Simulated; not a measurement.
The numbers below are computed, except where a source is named.
No VII, configuration [Rn] 5f10.

Code: a radial shooting solver on a logarithmic mesh with Libxc functionals. Model: Dirac Kohn-Sham, relativistic LDA (MacDonald-Vosko exchange, VWN5 correlation), spin-unpolarised, spherical densities, finite nucleus; open shells fill j = l - 1/2 first; Fermi nuclear charge, rms radius 5.9 fm (estimated from 0.836 A^(1/3) + 0.57 fm).

Energy parts (eV):
part                       energy
total                  -996830.87
kinetic                1294667.14
electron-nucleus      -2637145.97
Hartree                 358169.71
exchange-correlation    -12521.75

Orbitals (lengths in bohr, moments of r in powers of bohr; <r^-3> diverges for s and p1/2):
\begin{tabular}{lrrrrr}
orbital & occ. & eigenvalue (eV) & <r^4> & <r^-3> & small-component weight \\ \hline
1s1/2 & 2 & -148299.9 & 1.132e-07 & - & 1.61e-01 \\
2s1/2 & 2 & -28942.23 & 0.00001447 & - & 3.89e-02 \\
2p1/2 & 2 & -28062.50 & 7.954e-06 & - & 3.92e-02 \\
2p3/2 & 4 & -21691.81 & 0.00001821 & 51140 & 3.16e-02 \\
3s1/2 & 2 & -7609.764 & 0.0005130 & - & 1.36e-02 \\
3p1/2 & 2 & -7196.910 & 0.0004243 & - & 1.36e-02 \\
3p3/2 & 4 & -5687.549 & 0.0007729 & 13290 & 1.13e-02 \\
3d3/2 & 4 & -5041.314 & 0.0004744 & 2399 & 1.12e-02 \\
3d5/2 & 6 & -4753.802 & 0.0005587 & 1728 & 1.07e-02 \\
4s1/2 & 2 & -2113.917 & 0.009897 & - & 5.13e-03 \\
4p1/2 & 2 & -1919.620 & 0.009771 & - & 5.04e-03 \\
4p3/2 & 4 & -1505.461 & 0.01658 & 3715 & 4.16e-03 \\
4d3/2 & 4 & -1199.529 & 0.01633 & 643.9 & 3.95e-03 \\
4d5/2 & 6 & -1126.376 & 0.01874 & 449.4 & 3.75e-03 \\
4f5/2 & 6 & -721.1251 & 0.01689 & 118.1 & 3.42e-03 \\
4f7/2 & 8 & -700.4532 & 0.01802 & 108.9 & 3.33e-03 \\
5s1/2 & 2 & -558.6362 & 0.1560 & - & 1.83e-03 \\
5p1/2 & 2 & -476.7567 & 0.1774 & - & 1.72e-03 \\
5p3/2 & 4 & -366.2140 & 0.3036 & 986.6 & 1.39e-03 \\
5d3/2 & 4 & -246.0067 & 0.4438 & 149.0 & 1.17e-03 \\
5d5/2 & 6 & -229.4373 & 0.5159 & 102.0 & 1.10e-03 \\
5f5/2 & 6 & -93.5107 & 1.676 & 16.94 & 6.87e-04 \\
5f7/2 & 4 & -90.6627 & 1.834 & 15.32 & 6.60e-04 \\
6s1/2 & 2 & -145.0446 & 3.076 & - & 4.92e-04 \\
6p1/2 & 2 & -118.2679 & 4.296 & - & 4.20e-04 \\
6p3/2 & 4 & -97.0138 & 7.629 & 184.8 & 3.18e-04 \\
\end{tabular}

The highest occupied level is 5f7/2 at -90.663 eV. Summed over all electrons, <r^2> = 38.29 bohr^2, which gives a Langevin (diamagnetic) susceptibility term of -30.3 x 10^-6 cm^3/mol. For comparison, the ionisation energy in NIST's Atomic Spectra Database is 97 eV (theoretical). In exact Kohn-Sham theory the highest level is minus the ionisation energy, but local and semilocal functionals leave it too shallow, through self-interaction and a potential that decays too fast; potentials with the right tail come closer. The density falls to 0.001 e/bohr^3 at r = 2.90 bohr.

Beside tabulated values, note that spin-unpolarised runs miss the spin-polarisation part of the exchange energy of open shells.

Time and hardware: the calculation behind this needed 0.18 s of wall time on one thread (processor not recorded).
